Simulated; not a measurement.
Task: These are the eigenvalues of the occupied orbitals of an atom or ion with whole-number occupations (eV). Calculated with a radial shooting solver on a logarithmic mesh with Libxc functionals: non-relativistic Kohn-Sham, PBE, spin-polarised, spherical densities, point nucleus.

| orbital | eigenvalue |
|---|---|
| 1s up | -111358.5 |
| 1s down | -111357.1 |
| 2s up | -22647.85 |
| 2s down | -22647.10 |
| 2p up | -22077.77 |
| 2p down | -22076.52 |
| 3s up | -8444.298 |
| 3s down | -8442.721 |
| 3p up | -8177.127 |
| 3p down | -8175.420 |
| 3d up | -7691.567 |
| 3d down | -7690.122 |
| 4s up | -4340.867 |
| 4s down | -4332.693 |
| 4p up | -4219.531 |

Which element is it, and in what charge state? The configuration may be excited. Open shells, if any, are filled with parallel spins first.

Result: Z = 95, americium, charge +64: Am64+ in [Ar] 3d10 4s2 4p1. The list shows which subshells hold electrons but not how many an open one holds; the 1s level, -4092.4 hartree, gives Z - s = 90.5 by -(Z - s)^2/2, which with screening narrows Z to a few neighbours, and the depths of the outer levels then fix element, charge and occupations together.

The calculation behind this needed 0.13 s of wall time on one thread (processor not recorded).
